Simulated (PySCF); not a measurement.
## ³¹P chemical shifts

PySCF 2.14.0 with density-fitted response routines calculation with shieldings: GIAO PBE0/pcSseg-1 and structure optimised with GFN2-xTB; non-relativistic Hamiltonian, one conformer, isolated molecule, fast rotation and ring inversion assumed for equivalent nuclei.

Shieldings were converted by a linear fit to measured shifts: ³¹P (scatter 18.1 ppm rms vs H3PO4, solution or neat liquid). A few per cent of atoms miss by over 2 rms, more outside the fitted compound classes.

Task: Give the ³¹P shifts of `CC(C)P(C)C(C)C`, `C#CC/P=P/c1ccoc1`, `C/C=P/CP(C)C`, `CP1CCPCC1`, `FC(F)(F)P(P)P`.

Result: 
| compound | environment | δ (ppm) |
| --- | --- | --- |
| CC(C)P(C)C(C)C | phosphorus bonded to 3 C | -15.8 |
| [CH:1]#[C:2][CH2:3]/[P:4]=[P:5]/[c:6]1[cH:7][cH:8][o:9][cH:10]1 | P4: phosphorus bonded to C, P | 475.0 |
| [CH:1]#[C:2][CH2:3]/[P:4]=[P:5]/[c:6]1[cH:7][cH:8][o:9][cH:10]1 | P5: phosphorus bonded to C, P | 467.0 |
| [CH3:1]/[CH:2]=[P:3]/[CH2:4][P:5]([CH3:6])[CH3:7] | P3: phosphorus bonded to 2 C | 232.6 |
| [CH3:1]/[CH:2]=[P:3]/[CH2:4][P:5]([CH3:6])[CH3:7] | P5: phosphorus bonded to 3 C | -35.2 |
| [CH3:1][P:2]1[CH2:3][CH2:4][PH:5][CH2:6][CH2:7]1 | P2: phosphorus bonded to 3 C, in a 6-membered ring | -47.3 |
| [CH3:1][P:2]1[CH2:3][CH2:4][PH:5][CH2:6][CH2:7]1 | P5: phosphorus bonded to 2 C, H, in a 6-membered ring | -83.7 |
| [F:1][C:2]([F:3])([F:4])[P:5]([PH2:6])[PH2:7] | P5: phosphorus bonded to C, 2 P | -47.8 |
| [F:1][C:2]([F:3])([F:4])[P:5]([PH2:6])[PH2:7] | P6/7: phosphorus bonded to P, 2 H (×2) | -175.0 |

Task: Order these by ³¹P shift, lowest first.
A. C[SiH2]P1N(C)C=CN1C
B. NCC(CN)N[SiH2]P
C. CC[P@](C)(=O)C[SiH3]
D. CCCP(CC)CC

Result: B (-247.2 ppm, phosphorus bonded to Si, 2 H), D (-27.6 ppm, phosphorus bonded to 3 C), C (16.4 ppm, phosphorus bonded to 3 C, O), A (93.0 ppm, phosphorus bonded to 2 N, Si, in a 5-membered ring).

Time and hardware: 9 timed runs behind this (PBE0/pcSseg-1 NMR shielding; inputs of 11 to 25 atoms) took 15 s to 2.2 min of wall time each (median 68 s), on one thread of various Arm Neoverse and Intel Xeon processors (where recorded). Some hosts were shared, so the times are rough.
